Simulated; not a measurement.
Values are calculated unless marked as measured or tabulated.
All-electron atom: Cf in [Rn] 5f9.5 7s2 7p0.5 (fractional occupations, a model configuration). Level of theory: non-relativistic Kohn-Sham, BLYP, spin-unpolarised, spherical densities, point nucleus; relativity is left out, which matters for an element this heavy (a radial shooting solver on a logarithmic mesh with Libxc functionals).

Normalised radial functions P(r) = r R(r), r in bohr:

```
   r/bohr * 5p (the largest magnitude, 1.45, reaches the edge; | marks zero)
 0.002306                             *
 0.003227                             *
  0.00448                             |*
 0.006268                             |*
 0.008772                             | *
  0.01227                             |   *
  0.01704                             |    *
  0.02384                             |      *
  0.03337                             |       *
  0.04669                             |    *
  0.06481                            *|
   0.0907                    *        |
   0.1269                   *         |
   0.1776                             | *
   0.2465                             |              *
    0.345                             |       *
   0.4828              *              |
   0.6756  *                          |
   0.9378           *                 |
    1.312                       *     |
    1.836                            *|
     2.57                             *
    3.567                             *
    4.992                             *
    6.985                             *
    9.775                             *
    13.57                             *
    18.99                             *
```

5p: eigenvalue -237.38 eV, 3 radial nodes at r = 0.0615, 0.170, 0.392 bohr, <r> = 0.708 bohr, 90 % of the charge inside 1.00 bohr.

Timing: the calculation behind this took 0.16 s (wall time) on one thread (processor not recorded).
